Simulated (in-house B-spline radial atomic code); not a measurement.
Radial electron density of Pa8+, [Xe] 4f14 5d10 6s2 6p3. All numbers are computed (scalar-relativistic (X2C) PBE0, spin-polarised, spherical fractional occupations, exact exchange averaged over the configuration; Fermi nucleus of rms radius 5.69952 fm) with an all-electron radial atomic-structure program (B-spline basis), not measured.

One-electron X2C: radii and densities carry no picture-change correction, so inner-shell <1/r> comes out high (for 1s by about 2 % at Z = 33, 5 % at 54, 10 % at 75, 30 % at 118) and <r> low.

Columns: r (bohr), 4πr²n(r) (electrons per bohr), bar.

```
 0.00022    5.944 #
0.000273     7.81 ##
0.000339     10.2 ###
 0.00042     13.2 ###
0.000521    17.01 ####
0.000647    21.83 #####
0.000803    27.83 #######
0.000997    35.22 #########
 0.00124    44.28 ###########
 0.00154    55.01 ##############
 0.00191    67.37 #################
 0.00236    80.97 ####################
 0.00293    95.85 ########################
 0.00364    110.8 ############################
 0.00452    124.3 ###############################
 0.00561    134.5 #################################
 0.00696    139.6 ###################################
 0.00864    138.3 ##################################
  0.0107    131.2 #################################
  0.0133    121.3 ##############################
  0.0165    114.7 #############################
  0.0205    118.2 #############################
  0.0254    134.9 ##################################
  0.0316    159.6 ########################################
  0.0392      177 ############################################
  0.0486    173.6 ###########################################
  0.0604    152.8 ######################################
  0.0749    139.5 ###################################
   0.093    151.8 ######################################
   0.115    170.1 ##########################################
   0.143    156.6 #######################################
   0.178    117.2 #############################
   0.221    103.4 ##########################
   0.274    119.3 ##############################
    0.34    113.9 ############################
   0.422    75.92 ###################
   0.523    46.25 ###########
   0.649       38 #########
   0.806    31.21 ########
       1    19.69 #####
    1.24    11.13 ###
    1.54    6.434 ##
    1.91        3 #
    2.37   0.8435 
    2.95   0.1182 
    3.66 0.007347 
    4.54 0.0001692 
    5.63 9.444e-07
```

On this grid the curve has 4 maxima, near 0.00696, 0.0392, 0.115, 0.274 bohr.

The 6s up radial function P(r) = rR(r), positive near the nucleus:

```
r (bohr)          P
 0.00022    0.03985
0.000339    0.05212
0.000521    0.06717
0.000803    0.08556
 0.00124     0.1071
 0.00191     0.1304
 0.00293     0.1515
 0.00452     0.1631
 0.00696     0.1511
  0.0107    0.09708
  0.0165   -0.01225
  0.0254    -0.1501
  0.0392    -0.2104
  0.0604   -0.04582
   0.093     0.2513
   0.143     0.1687
   0.221    -0.3461
    0.34    -0.1366
   0.523     0.5817
   0.806   -0.04366
    1.24     -1.014
    1.91    -0.6429
    2.95   -0.09025
    4.54  -0.001909
```

Cost: the calculation behind this took 1.4 s of wall time on one thread (processor not recorded).
